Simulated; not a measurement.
Correlation energies from several functionals, in hartree. Species: Cm36+ [Kr] 4d10 4f14; Mn [Ar] 3d5 4s2; Cu [Ar] 3d10 4s1; Og [Rn] 5f14 6d10 7s2 7p6; Sc3+ [Ar]. Calculated with a radial shooting solver on a logarithmic mesh with Libxc functionals: non-relativistic Kohn-Sham, PBE, spin-polarised, spherical densities, point nucleus. Every spin shell is full or empty, so the densities are truly spherical. Functionals are evaluated on that one density, not self-consistently.

functional    Cm36+        Mn       Cu       Og      Sc3+
PW92        -7.4563   -2.0527  -2.5436  -12.886   -1.5508
VWN5        -7.4824   -2.0627  -2.5558  -12.934   -1.5581
Wigner      -3.3353   -1.2141  -1.5138  -6.4050  -0.95265
Chachiyo    -7.4056   -2.0124  -2.5035  -12.761   -1.5250
PBE         -4.1112   -1.0422  -1.3411  -7.8584  -0.75398
PBEsol      -4.6091   -1.2050  -1.5388  -8.7232  -0.87436
LYP         -3.4995   -1.0853  -1.3692  -6.5808  -0.80267
P86         -4.8097   -1.1917  -1.5246  -8.7845  -0.86087
PW91        -4.4867   -1.1376  -1.4562  -8.3903  -0.82875
AM05        -7.0503   -1.8799  -2.3404  -12.236   -1.4128
OP (B88)    -3.5117   -1.0370  -1.3182  -6.4979  -0.78428
TPSS        -4.1125   -1.0469  -1.3438  -7.8527  -0.75842
SCAN        -4.0976   -1.0584  -1.3645  -7.9069  -0.73755
B95         -5.4672   -1.2340  -1.5987  -9.8547  -0.90609
Tao-Mo      -4.0305  -0.98264  -1.2775  -7.7220  -0.70002

Cost: 5 timed runs behind this took 0.19 to 0.55 s of wall time each (median 0.29 s), on one thread (processor not recorded).
